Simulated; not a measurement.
S IV, 13 electrons, occupied as [Ne] 3s2 4p1 (not the ground configuration).

Calculated with a radial shooting solver on a logarithmic mesh with Libxc functionals: scalar-relativistic Kohn-Sham, XLYP, spin-unpolarised, spherical densities, finite nucleus; Fermi nuclear charge, rms radius 3.2611 fm.

Energy parts (hartree):
| part | energy |
|---|---|
| total | -395.93026 |
| kinetic | 397.54376 |
| electron-nucleus | -921.12995 |
| Hartree | 152.07745 |
| exchange-correlation | -24.42152 |

Orbitals (lengths in bohr, moments of r in powers of bohr; r(max) is where P^2 peaks):
| orbital | occ. | eigenvalue (hartree) | r(max) | <r^2> | <r> |
|---|---|---|---|---|---|
| 1s | 2 | -90.43960 | 0.06328 | 0.01262 | 0.09685 |
| 2s | 2 | -9.63265 | 0.3875 | 0.2713 | 0.4776 |
| 2p | 6 | -7.61917 | 0.3243 | 0.2416 | 0.4399 |
| 3s | 2 | -2.12796 | 1.308 | 2.499 | 1.479 |
| 4p | 1 | -0.67936 | 3.535 | 15.41 | 3.694 |

The highest occupied level is 4p at -18.486 eV. The density falls to 0.001 e/bohr^3 at r = 4.49 bohr.

Timing: the run behind this took 0.11 s (wall time) on one thread (processor not recorded).
